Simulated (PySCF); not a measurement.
**A survey of 19F NMR shifts**

[PySCF: PBE0/pcSseg-1 with gauge-including orbitals; GFN2-xTB structure; gas phase; one conformer; rapidly exchanging positions averaged; no relativistic terms]

Shieldings were converted by a linear fit to measured shifts: 19F: δ = 146.13 − 0.903σ +14.6 on sp3 carbon (rms 6.0 ppm, 223 shifts, 7.0 ppm with the 5 outliers that the fit left out vs CFCl3, solution or neat liquid). A few per cent of atoms miss by over 2 rms, more outside the fitted compound classes.

Problem. Give the 19F shifts of `C[C@H](F)CC(F)(F)F`, `FCC[C@@H](F)C(F)F`, `FC[C@@H](F)[C@H](F)CF`, `CCC(F)(F)CC`.

Solution. 
```json
{"compound": "[CH3:1][C@H:2]([F:3])[CH2:4][C:5]([F:6])([F:7])[F:8]", "environment": "F6/7/8: fluorine of a CF3 group (×3)", "δ (ppm)": "-66.9"}
{"compound": "[CH3:1][C@H:2]([F:3])[CH2:4][C:5]([F:6])([F:7])[F:8]", "environment": "F3: fluorine on an sp3 carbon", "δ (ppm)": "-179.2"}
{"compound": "[F:1][CH2:2][CH2:3][C@@H:4]([F:5])[CH:6]([F:7])[F:8]", "environment": "F7: fluorine of a CF2 group", "δ (ppm)": "-123.2"}
{"compound": "[F:1][CH2:2][CH2:3][C@@H:4]([F:5])[CH:6]([F:7])[F:8]", "environment": "F8: fluorine of a CF2 group", "δ (ppm)": "-131.0"}
{"compound": "[F:1][CH2:2][CH2:3][C@@H:4]([F:5])[CH:6]([F:7])[F:8]", "environment": "F5: fluorine on an sp3 carbon", "δ (ppm)": "-210.1"}
{"compound": "[F:1][CH2:2][CH2:3][C@@H:4]([F:5])[CH:6]([F:7])[F:8]", "environment": "F1: fluorine on an sp3 carbon", "δ (ppm)": "-215.6"}
{"compound": "[F:1][CH2:2][C@@H:3]([F:4])[C@H:5]([F:6])[CH2:7][F:8]", "environment": "F4/6: fluorine on an sp3 carbon (×2)", "δ (ppm)": "-191.9"}
{"compound": "[F:1][CH2:2][C@@H:3]([F:4])[C@H:5]([F:6])[CH2:7][F:8]", "environment": "F1/8: fluorine on an sp3 carbon (×2)", "δ (ppm)": "-235.3"}
{"compound": "CCC(F)(F)CC", "environment": "fluorine of a CF2 group (×2)", "δ (ppm)": "-113.6"}
```

Problem. Order these by 19F shift, lowest first.
A. C[C@@H]1C[C@@H](F)[SiH2]O1
B. C#C[C@H]1C/C(=C\F)[SiH2]C1=C
C. C=Pc1ccccc1F
D. FC[C@H]1CC[SiH2]O1

Solution. D (-227.3 ppm, fluorine on an sp3 carbon), A (-212.6 ppm, fluorine on an sp3 carbon), C (-106.8 ppm, aryl fluorine), B (-83.7 ppm, vinylic fluorine).

Cost: 8 timed runs behind this (PBE0/pcSseg-1 NMR shielding; inputs of 14 to 19 atoms) needed 24 to 99 s of wall time each (median 36 s), on one thread of various Arm Neoverse and Intel Xeon processors (where recorded). Some hosts were shared, so the times are rough.
